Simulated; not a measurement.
Program: an electronic-structure code. Geometries: PBE0-D4/def2-TZVP. ΔE: electronic, gas phase. CCSD(T)/CBS is the MP2 limit (def2-TZVPP, def2-QZVPP) plus CCSD(T) − MP2 in def2-TZVPP, frozen cores. This one scheme is used for every species. DFT in def2-TZVPP. For Se outer-core shells are correlated without core-valence functions, which leaves a few kJ/mol of doubt a bond. Scalar relativity is left out up to krypton. Each species was taken in one conformer, which may not be the lowest. Close contacts that the SMILES don't draw, and that count in the energies: Se···Al 2.74 Å in `[OH][Al]([F])[CH2][SeH]`.

`O[Si](O)(F)[SeH]` + `C[CH2][Al]([OH])[F]` → `C[Si](O)(O)F` + `[OH][Al]([F])[CH2][SeH]`  (redistribution)

| level | ΔE (kJ/mol) |
| --- | --- |
| PBE0 | 31.6 |
| CAM-B3LYP | 33.2 |

(1) What does CCSD(T)/CBS give? (Estimate.)

Largest T1 diagnostic among the species: 0.011.

Answers

(1) Computed: +28.8 kJ/mol. The listed levels differ from it by 2.8, 4.4 kJ/mol.

In def2-TZVPP, CCSD(T) changes the Hartree–Fock value by −11.1 kJ/mol (the triples alone add −2.0 kJ/mol) and MP2 changes it by −9.4 kJ/mol. Leaving LDA and LC-ωPBE aside and taking each functional with its dispersion term where it has one, the values, not all of them listed here, spread over 7.0 kJ/mol, from r2SCAN-D4 to CAM-B3LYP-D4.

CCSD(T)/CBS has its own doubt, a few kJ/mol and more with outer-core shells, so smaller differences from it don't rank the levels.

Wall times of runs on species here (8 to 11 atoms): LC-wPBE/def2-TZVPP single point (3 runs), 2.9 to 4.8 s each on 2 to 4 threads; CCSD(T)/def2-TZVPP single point (4 runs), 4.4 s to 3.6 min each on 2 to 4 threads, plus one NVIDIA H100 GPU for one of the runs. They ran on various AMD EPYC and Arm Neoverse processors. The hosts and some GPUs were shared, and the program was a development build.
